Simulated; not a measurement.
# Abstraction of F: GeH2(CH3)F + C2HF2Ge → GeH2(CH3) + C2HF3Ge

Species: GeH2(CH3)F, singlet; C2HF2Ge `C#[C][Ge]([F])[F]`, doublet; GeH2(CH3), doublet; C2HF3Ge `C#[C][Ge]([F])([F])[F]`, singlet. A radical takes F: the energy is the difference in strength between two Ge–F bonds in different surroundings.

Shapes, held fixed at every level: PBE0-D4/def2-TZVP. Programs: an electronic-structure code. The zero-point and thermal change to 298 K, harmonic and unscaled (PBE0-D4/def2-TZVP), is -2.0 kJ/mol.

```
              level                   kind  ΔH(298 K) (kJ/mol)  less CCSD(T)/def2-TZVPP
        HF/def2-SVP           Hartree–Fock               -12.9                     +1.1
   SPW92/def2-TZVPP                    LDA                +4.2                    +18.2
B3LYP-D4/def2-TZVPP          global hybrid                +5.2                    +19.2
BHLYP-D4/def2-TZVPP          global hybrid                -4.2                     +9.8
 PBE0-D4/def2-TZVPP          global hybrid                -1.8                    +12.2
  B2PLYP/def2-TZVPP          double hybrid                -1.3                    +12.7
   CCSD(T)/def2-SVP  coupled cluster or CI               -20.4                     -6.4
 CCSD(T)/def2-TZVPP  coupled cluster or CI               -14.0                      0.0
```

The highest level, CCSD(T)/def2-TZVPP, gives ΔH(298 K) = -14.0 kJ/mol; the levels span -20.4 to +5.2. They disagree on the sign: 2 of 8 are positive. The column of differences is taken from that level and isn't an error. No measured value is set beside it here. Open shells run unrestricted. Relativity is left out for Ge. Outer-core shells of Ge are correlated in most correlated rows, in sets that cover them unevenly.

Timing: 32 timed runs behind this (inputs of 6 to 8 atoms) needed 0.9 s to 3.3 min of wall time each (median 3.3 s), on 2 to 4 threads of Arm Neoverse V1 (where recorded). Among them: PBE0-D4/def2-TZVPP single point (4 runs), 2.1 to 3 s each; B3LYP-D4/def2-TZVPP single point (4 runs), 2.8 to 4.1 s each; CCSD(T)/def2-SVP single point (4 runs), 2.8 to 11 s each; CCSD(T)/def2-TZVPP single point (4 runs), 52 s to 3.3 min each. This isn't a like-for-like benchmark. Some hosts were shared, and the program was a development build.
